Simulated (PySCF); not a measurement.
H₅GeSi, charge +1, singlet, geometry from GFN2-xTB (a state made from the parent by changing its charge); R2SCAN/STO-3G run with PySCF.

Input for PySCF:
```python
from pyscf import gto, scf, dft

mol = gto.Mole()
mol.atom = '''
    Si   -1.701018    0.206065   -0.022164
    Ge    0.813774   -0.098325    0.010553
    H    -2.077918   -0.816519   -1.005259
    H    -1.792476    1.607455   -0.450972
    H    -2.020471   -0.083041    1.380915
    H     1.691924   -1.327823    0.387925
    H     1.972424    0.881402   -0.340001
'''
mol.basis = 'sto-3g'
mol.charge = 1
mol.spin = 0
mol.verbose = 4
mol.build()

mf = dft.RKS(mol)
mf.xc = 'r2scan'
mf.diis = False
mf.max_cycle = 100
mf.kernel()
mf.analyze()
```

**Question.** What does PySCF print? Leave out banner, timings and long lists.

**Answer.** 
```
PySCF version 2.14.0

[INPUT] verbose = 4
[INPUT] num. atoms = 7
[INPUT] num. electrons = 50
[INPUT] charge = 1
[INPUT] spin (= nelec alpha-beta = 2S) = 0
[INPUT] symmetry False subgroup None
[INPUT] Mole.unit = angstrom
[INPUT] Symbol           X                Y                Z      unit          X                Y                Z       unit  Magmom
[...]
nuclear repulsion = 152.170004750748
number of shells = 18
number of NR pGTOs = 96
number of NR cGTOs = 32
basis = sto-3g
ecp = {}

******** <class 'pyscf.dft.rks.RKS'> ********
method = RKS
initial guess = minao
damping factor = 0
level_shift factor = 0
DIIS disabled
SCF conv_tol = 1e-09
SCF conv_tol_grad = None
SCF max_cycles = 100
direct_scf = True
direct_scf_tol = 1e-13
XC library pyscf.dft.libxc version 7.1.2
    S. Lehtola, C. Steigemann, M. J. T. Oliveira, and M. A. L. Marques,  SoftwareX 7, 1–5 (2018)
XC functionals = r2scan
    J. W. Furness, A. D. Kaplan, J. Ning, J. P. Perdew, and J. Sun,  J. Phys. Chem. Lett. 11, 8208–8215 (2020)
    J. W. Furness, A. D. Kaplan, J. Ning, J. P. Perdew, and J. Sun,  J. Phys. Chem. Lett. 11, 9248–9248 (2020)
    J. W. Furness, A. D. Kaplan, J. Ning, J. P. Perdew, and J. Sun,  J. Phys. Chem. Lett. 11, 8208–8215 (2020)
    J. W. Furness, A. D. Kaplan, J. Ning, J. P. Perdew, and J. Sun,  J. Phys. Chem. Lett. 11, 9248–9248 (2020)
radial grids:
    Treutler-Ahlrichs [JCP 102, 346 (1995); DOI:10.1063/1.469408] (M4) radial grids

becke partition: Becke, JCP 88, 2547 (1988); DOI:10.1063/1.454033
pruning grids: <function nwchem_prune>
grids dens level: 3
symmetrized grids: False
atomic radii adjust function: <function treutler_atomic_radii_adjust>
small_rho_cutoff = 0
Set gradient conv threshold to 3.16228e-05
Initial guess from minao.
tot grids = 88864
init E= -2339.45365698019
[...]
cycle= 1 E= -2341.90025004591  delta_E= -2.45  |g|= 0.36  |ddm|= 2.68
[...]
cycle= 2 E= -2338.74484502216  delta_E= 3.16  |g|= 2.93  |ddm|= 3.85
[...]
cycle= 3 E= -2339.76092307244  delta_E= -1.02  |g|= 1.25  |ddm|= 4.18
[...]
cycle= 4 E= -2280.32101476213  delta_E= 59.4  |g|= 5.11  |ddm|= 11.5
[...]
cycle= 5 E= -2330.66908968908  delta_E= -50.3  |g|= 1.81  |ddm|= 13.3
[...]
cycle= 6 E= -2282.3485329227  delta_E= 48.3  |g|= 3.59  |ddm|= 13.6
[...]
cycle= 7 E= -2330.66353936323  delta_E= -48.3  |g|=  1.8  |ddm|= 13.6
[...]
cycle= 8 E= -2282.34908614905  delta_E= 48.3  |g|= 3.59  |ddm|= 13.6
[...]
cycle= 9 E= -2330.66353857218  delta_E= -48.3  |g|=  1.8  |ddm|= 13.6
[...]
cycle= 10 E= -2282.34908640831  delta_E= 48.3  |g|= 3.59  |ddm|= 13.6
[...]
cycle= 11 E= -2330.66353857203  delta_E= -48.3  |g|=  1.8  |ddm|= 13.6
[...]
cycle= 12 E= -2282.34908640845  delta_E= 48.3  |g|= 3.59  |ddm|= 13.6
[...]
cycle= 13 E= -2330.66353857203  delta_E= -48.3  |g|=  1.8  |ddm|= 13.6
[...]
cycle= 14 E= -2282.34908640845  delta_E= 48.3  |g|= 3.59  |ddm|= 13.6
[...]
cycle= 15 E= -2330.66353857203  delta_E= -48.3  |g|=  1.8  |ddm|= 13.6
[...]
cycle= 16 E= -2282.34908640845  delta_E= 48.3  |g|= 3.59  |ddm|= 13.6
[...]
cycle= 17 E= -2330.66353857203  delta_E= -48.3  |g|=  1.8  |ddm|= 13.6
[...]
cycle= 18 E= -2282.34908640845  delta_E= 48.3  |g|= 3.59  |ddm|= 13.6
[...]
cycle= 19 E= -2330.66353857203  delta_E= -48.3  |g|=  1.8  |ddm|= 13.6
[...]
cycle= 20 E= -2282.34908640845  delta_E= 48.3  |g|= 3.59  |ddm|= 13.6
[...]
cycle= 21 E= -2330.66353857203  delta_E= -48.3  |g|=  1.8  |ddm|= 13.6
[...]
cycle= 22 E= -2282.34908640845  delta_E= 48.3  |g|= 3.59  |ddm|= 13.6
[...]
cycle= 23 E= -2330.66353857203  delta_E= -48.3  |g|=  1.8  |ddm|= 13.6
[...]
cycle= 24 E= -2282.34908640845  delta_E= 48.3  |g|= 3.59  |ddm|= 13.6
[...]
cycle= 25 E= -2330.66353857203  delta_E= -48.3  |g|=  1.8  |ddm|= 13.6
[...]
cycle= 26 E= -2282.34908640845  delta_E= 48.3  |g|= 3.59  |ddm|= 13.6
[...]
cycle= 27 E= -2330.66353857203  delta_E= -48.3  |g|=  1.8  |ddm|= 13.6
[...]
cycle= 28 E= -2282.34908640845  delta_E= 48.3  |g|= 3.59  |ddm|= 13.6
[...]
[...]
[...]
cycle= 62 E= -2282.34908640845  delta_E= 48.3  |g|= 3.59  |ddm|= 13.6
[...]
cycle= 63 E= -2330.66353857203  delta_E= -48.3  |g|=  1.8  |ddm|= 13.6
[...]
cycle= 64 E= -2282.34908640845  delta_E= 48.3  |g|= 3.59  |ddm|= 13.6
[...]
cycle= 65 E= -2330.66353857203  delta_E= -48.3  |g|=  1.8  |ddm|= 13.6
[...]
cycle= 66 E= -2282.34908640845  delta_E= 48.3  |g|= 3.59  |ddm|= 13.6
[...]
cycle= 67 E= -2330.66353857203  delta_E= -48.3  |g|=  1.8  |ddm|= 13.6
[...]
cycle= 68 E= -2282.34908640845  delta_E= 48.3  |g|= 3.59  |ddm|= 13.6
[...]
cycle= 69 E= -2330.66353857203  delta_E= -48.3  |g|=  1.8  |ddm|= 13.6
[...]
cycle= 70 E= -2282.34908640845  delta_E= 48.3  |g|= 3.59  |ddm|= 13.6
[...]
cycle= 71 E= -2330.66353857203  delta_E= -48.3  |g|=  1.8  |ddm|= 13.6
[...]
cycle= 72 E= -2282.34908640845  delta_E= 48.3  |g|= 3.59  |ddm|= 13.6
[...]
cycle= 73 E= -2330.66353857203  delta_E= -48.3  |g|=  1.8  |ddm|= 13.6
[...]
cycle= 74 E= -2282.34908640845  delta_E= 48.3  |g|= 3.59  |ddm|= 13.6
[...]
cycle= 75 E= -2330.66353857203  delta_E= -48.3  |g|=  1.8  |ddm|= 13.6
[...]
cycle= 76 E= -2282.34908640845  delta_E= 48.3  |g|= 3.59  |ddm|= 13.6
[...]
cycle= 77 E= -2330.66353857203  delta_E= -48.3  |g|=  1.8  |ddm|= 13.6
[...]
cycle= 78 E= -2282.34908640845  delta_E= 48.3  |g|= 3.59  |ddm|= 13.6
[...]
cycle= 79 E= -2330.66353857203  delta_E= -48.3  |g|=  1.8  |ddm|= 13.6
[...]
cycle= 80 E= -2282.34908640845  delta_E= 48.3  |g|= 3.59  |ddm|= 13.6
[...]
cycle= 81 E= -2330.66353857203  delta_E= -48.3  |g|=  1.8  |ddm|= 13.6
[...]
cycle= 82 E= -2282.34908640845  delta_E= 48.3  |g|= 3.59  |ddm|= 13.6
[...]
cycle= 83 E= -2330.66353857203  delta_E= -48.3  |g|=  1.8  |ddm|= 13.6
[...]
cycle= 84 E= -2282.34908640845  delta_E= 48.3  |g|= 3.59  |ddm|= 13.6
[...]
cycle= 85 E= -2330.66353857203  delta_E= -48.3  |g|=  1.8  |ddm|= 13.6
[...]
cycle= 86 E= -2282.34908640845  delta_E= 48.3  |g|= 3.59  |ddm|= 13.6
[...]
cycle= 87 E= -2330.66353857203  delta_E= -48.3  |g|=  1.8  |ddm|= 13.6
[...]
cycle= 88 E= -2282.34908640845  delta_E= 48.3  |g|= 3.59  |ddm|= 13.6
[...]
cycle= 89 E= -2330.66353857203  delta_E= -48.3  |g|=  1.8  |ddm|= 13.6
[...]
cycle= 90 E= -2282.34908640845  delta_E= 48.3  |g|= 3.59  |ddm|= 13.6
[...]
cycle= 91 E= -2330.66353857203  delta_E= -48.3  |g|=  1.8  |ddm|= 13.6
[...]
cycle= 92 E= -2282.34908640845  delta_E= 48.3  |g|= 3.59  |ddm|= 13.6
[...]
cycle= 93 E= -2330.66353857203  delta_E= -48.3  |g|=  1.8  |ddm|= 13.6
[...]
cycle= 94 E= -2282.34908640845  delta_E= 48.3  |g|= 3.59  |ddm|= 13.6
[...]
cycle= 95 E= -2330.66353857203  delta_E= -48.3  |g|=  1.8  |ddm|= 13.6
[...]
cycle= 96 E= -2282.34908640845  delta_E= 48.3  |g|= 3.59  |ddm|= 13.6
[...]
cycle= 97 E= -2330.66353857203  delta_E= -48.3  |g|=  1.8  |ddm|= 13.6
[...]
cycle= 98 E= -2282.34908640845  delta_E= 48.3  |g|= 3.59  |ddm|= 13.6
[...]
cycle= 99 E= -2330.66353857203  delta_E= -48.3  |g|=  1.8  |ddm|= 13.6
[...]
cycle= 100 E= -2282.34908640845  delta_E= 48.3  |g|= 3.59  |ddm|= 13.6
SCF not converged.
SCF energy = -2282.34908640845
**** SCF Summaries ****
Total Energy =                       -2282.349086408451512
Nuclear Repulsion Energy =             152.170004750748035
One-electron Energy =                -3250.164458523638132
Two-electron Energy =                  815.645367364438584
Two-electron Coulomb Energy =          906.014747156573094
DFT Exchange-Correlation Energy =      -90.369379792134524
HOMO-LUMO gap [eV] =                     8.612194970293064
**** MO energy ****
[...]
 ** Mulliken pop on meta-lowdin orthogonal AOs  **
 ** Mulliken pop  **
[...]
 ** Mulliken atomic charges  **
charge of    0Si =     -3.99645
charge of    1Ge =      7.52442
charge of    2H =     -0.99997
charge of    3H =     -0.99992
charge of    4H =     -0.99996
charge of    5H =      0.23589
charge of    6H =      0.23600

WARN: System has nonzero charge 1; the dipole moment is origin-dependent.
Location of origin: [0. 0. 0.]

Dipole moment(X, Y, Z, Debye): 97.92735, -11.83204,  1.26768
```

The run did not converge; its last values are not results.
